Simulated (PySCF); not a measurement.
The same groups moved round the core (quinoline boryl). Isolated molecules, 0 K electronic values unless said otherwise. One relaxed conformer stands for each flexible species; it need not be the lowest. Strings in code marks are SMILES.

The four lowest singlet excitations (Tamm–Dancoff). These are B3LYP-D3(BJ)/def2-TZVP // B3LYP-D3(BJ)/def2-SVP in PySCF 2.14.0 values and carry that method's errors. B3LYP has the VWN-RPA correlation part, as in Gaussian. Excitations are Tamm–Dancoff values on a coarser integration grid. The basis has no diffuse functions, so Rydberg states are missing or too high.

```tsv
state	energy (eV)	wavelength (nm)	oscillator strength
S1	3.60	344	0.000
S2	4.22	294	0.088
S3	4.30	289	0.160
S4	4.64	267	0.002
```

Task: Say which member gives these states.
(A) `Bc1cccc2cccnc12`
(B) `Bc1ccnc2ccccc12`
(C) `Bc1ccc2ccccc2n1`
(D) `Bc1ccc2ncccc2c1`

Result: A, `Bc1cccc2cccnc12`
